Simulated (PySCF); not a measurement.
Species: C₆H₆BrN.
Atom-mapped SMILES: `[NH2:1][c:2]1[cH:3][cH:4][cH:5][cH:6][c:7]1[Br:8]`

Structure used (PBE0-D3(BJ)/def2-SVP), in Å, numbered top down from 1:
```
atom  x, y, z in Å
N1     1.632   -1.420   -0.288
C2     0.281   -1.204   -0.294
C3    -0.630   -2.277   -0.226
C4    -2.001   -2.064   -0.187
C5    -2.522   -0.771   -0.216
C6    -1.645    0.308   -0.288
C7    -0.271    0.093   -0.327
Br8    0.894    1.583   -0.437
H9     2.224   -0.651   -0.575
H10    1.958   -2.342   -0.536
H11   -0.232   -3.295   -0.198
H12   -2.672   -2.925   -0.134
H13   -3.599   -0.599   -0.186
H14   -2.022    1.332   -0.317
```

NICS is the negative of the GIAO shielding at a point without a nucleus: at the ring centre (0) and 1 Å above and below it (1); zz is the component along the ring normal. Level: GIAO PBE0/pcSseg-1 (PySCF, non-relativistic, gas phase) on the PBE0-D3(BJ)/def2-SVP geometry, one conformer. Spin–orbit coupling is left out although an atom past zinc is present.

Ring bond lengths (Å), with Mayer bond orders in brackets: C2–C3 1.408 (1.32), C3–C4 1.388 (1.49), C4–C5 1.395 (1.41), C5–C6 1.392 (1.43), C6–C7 1.391 (1.42), C7–C2 1.410 (1.22).

Question: What do the NICS probes read (ppm)?

Answer: 
```tsv
ring	type	NICS(0)	NICS(1), two faces	NICS(1)zz, two faces	rms pucker (Å)	centre to ring atoms, mean (Å)
C2–C3–C4–C5–C6–C7	6-membered carbocycle; formal bonds all aromatic	-8.6	-10.1 / -9.9	-23.5 / -23.3	0.00	1.40
```

Question: What can be read from them?

Answer: 
- C2–C3–C4–C5–C6–C7: mean NICS(1)zz -23.4 ppm, shielded. For a flat ring without four-coordinate atoms the NICS criterion counts such a value as aromatic.

Question: How equal are the bonds by HOMA? Use HOMA with the parameters of Krygowski (1993).

Answer: 
- C2–C3–C4–C5–C6–C7: HOMA 0.96 = 1 − EN − GEO, with mean bond length 1.397 Å, EN = α(Ropt − mean)² = 0.023 and GEO = α × variance = 0.019. The geometric and the magnetic index point the same way.

Question: What is the mean of the two in-plane components of NICS at the second NICS(1) probe listed for ring C2–C3–C4–C5–C6–C7, 1 Å off the ring?

Answer: The isotropic value is a third of the trace: (3 × -9.9 − (-23.3))/2 = -3.2 ppm.

Question: How do the values depend on the level or the medium?

Answer: 
```
                  level  NICS(0), C2–C3–C4–C5–C6–C7  mean NICS(1)zz, C2–C3–C4–C5–C6–C7
     PBE0/pcSseg-1, gas                        -8.6                              -23.4
CAM-B3LYP/pcSseg-1, gas                        -8.7                              -23.8
        PBE0/6-31G, gas                        -8.0                              -21.3
       PBE0/6-31G*, gas                        -9.8                              -23.5
       PBE0/STO-3G, gas                        -9.1                              -20.4
     PBE0/def2-SVP, gas                        -8.8                              -23.3
  wB97X-D/pcSseg-1, gas                        -8.7                              -23.9
```

The geometry is the same throughout.

Wall times with 14 atoms in the input: PBE0/STO-3G NMR shielding, 6.7 s; PBE0/6-31G NMR shielding, 14 s; PBE0/6-31G* NMR shielding, 21 s; PBE0/def2-SVP NMR shielding, 23 s; PBE0/pcSseg-1 NMR shielding, 23 s; wB97X-D/pcSseg-1 NMR shielding, 38 s; CAM-B3LYP/pcSseg-1 NMR shielding, 41 s. They ran on one thread (processor not recorded). Each time covers all that its run computed.
